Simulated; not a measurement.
Np LXV, configuration [Ar] 3d10 4s1.

All-electron calculation, non-relativistic Kohn-Sham, LDA (Slater exchange, Perdew-Wang correlation), spin-unpolarised, spherical densities, point nucleus; relativity is left out, which matters for an element this heavy. Program: a radial shooting solver on a logarithmic mesh with Libxc functionals.

Energy parts (eV):
| part | energy |
|---|---|
| total | -619561.39 |
| kinetic | 619477.91 |
| electron-nucleus | -1326821.51 |
| Hartree | 95301.29 |
| exchange-correlation | -7519.08 |

Orbitals (lengths in bohr, moments of r in powers of bohr; r(max) is where P^2 peaks):
| orbital | occ. | eigenvalue (eV) | r(max) | <r^2> | <1/r> |
|---|---|---|---|---|---|
| 1s | 2 | -106672.6 | 0.01080 | 0.0003533 | 92.41 |
| 2s | 2 | -21754.87 | 0.05834 | 0.005390 | 21.98 |
| 2p | 6 | -21206.04 | 0.04511 | 0.003952 | 22.02 |
| 3s | 2 | -8176.725 | 0.1556 | 0.03092 | 8.894 |
| 3p | 6 | -7920.272 | 0.1455 | 0.02803 | 8.855 |
| 3d | 10 | -7453.231 | 0.1129 | 0.02098 | 8.778 |
| 4s | 1 | -4240.156 | 0.3135 | 0.1094 | 4.673 |

The highest occupied level is 4s at -4240.2 eV. The density falls to 0.001 e/bohr^3 at r = 0.72 bohr. Summed over all electrons, <r^2> = 0.5844 bohr^2, which gives a Langevin (diamagnetic) susceptibility term of -0.463 x 10^-6 cm^3/mol. For comparison, the ionisation energy in NIST's Atomic Spectra Database is 4744 eV (theoretical). In exact Kohn-Sham theory the highest level is minus the ionisation energy; the functional's error, spin-orbit coupling or QED terms that a run lacks, the filling of open shells and the uncertainty of a tabulated value can all part the two.

Beside tabulated values, note that spin-unpolarised runs miss the spin-polarisation part of the exchange energy of open shells.

Time and hardware: the calculation behind this took 0.05 s of wall time on one thread (processor not recorded).
